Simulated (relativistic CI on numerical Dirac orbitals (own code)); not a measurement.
**Slater and spin-orbit integrals, Fl47+**

These numbers are calculated, not measured: Dirac-Coulomb-Breit CI, KLI orbitals optimised for each configuration, QED by a radiative potential, unscaled Slater integrals (own radial code, finite nucleus).

Slater integrals F^k, G^k are unscaled and averaged over j, outside the closed core [Kr] 4d10; ζ comes from projecting the Hamiltonian with its Breit term on Σ l·s of the shell.

- 4f¹⁴5s²5p⁵: ζ(5p) = 1.6024e+06 cm⁻¹; <r>(5p) = 0.4546, <r^2>(5p) = 0.2325 (bohr units).
- 4f¹⁴5s²5p⁴5d: F^2(5p,5p) = 225430, ζ(5p) = 1.6042e+06, F^2(5p,5d) = 214670, G^1(5p,5d) = 261110, G^3(5p,5d) = 167610, ζ(5d) = 155790 cm⁻¹; <r>(5p) = 0.4545, <r^2>(5p) = 0.2324, <r>(5d) = 0.4892, <r^2>(5d) = 0.2698 (bohr units).
- 4f¹⁴5s²5p⁴5f: F^2(5p,5p) = 225390, ζ(5p) = 1.6057e+06, F^2(5p,5f) = 208720, G^2(5p,5f) = 192760, G^4(5p,5f) = 136020, ζ(5f) = 30637 cm⁻¹; <r>(5p) = 0.4545, <r^2>(5p) = 0.2325, <r>(5f) = 0.5015, <r^2>(5f) = 0.2856 (bohr units).

Averages of the first 10 configurations, taken without configuration mixing, which lowers the lowest level and can move excited configurations by several eV; other configurations of the list can lie among them:

```
 Configuration  Parity  States  Average energy above the lowest level (eV)
    4f¹⁴5s²5p⁵     odd       6                                        99.9
  4f¹⁴5s²5p⁴5d    even     150                                       405.7
     4f¹⁴5s5p⁶    even       2                                       427.5
  4f¹⁴5s²5p⁴5f     odd     210                                       654.9
   4f¹⁴5s5p⁵5d     odd     120                                       729.3
  4f¹⁴5s²5p⁴5g    even     270                                       876.0
   4f¹⁴5s5p⁵5f    even     168                                       979.1
4f¹⁴5s²5p³5d5f    even    2800                                       961.6
   4f¹⁴5s5p⁵5g     odd     216                                      1200.2
  4f¹⁴5s²5p⁴6s    even      30                                       758.2
```

Timing: the calculation behind this took 0.77 s of wall time on one thread of Intel Xeon 6975P-C (Granite Rapids). The host was shared with other jobs.
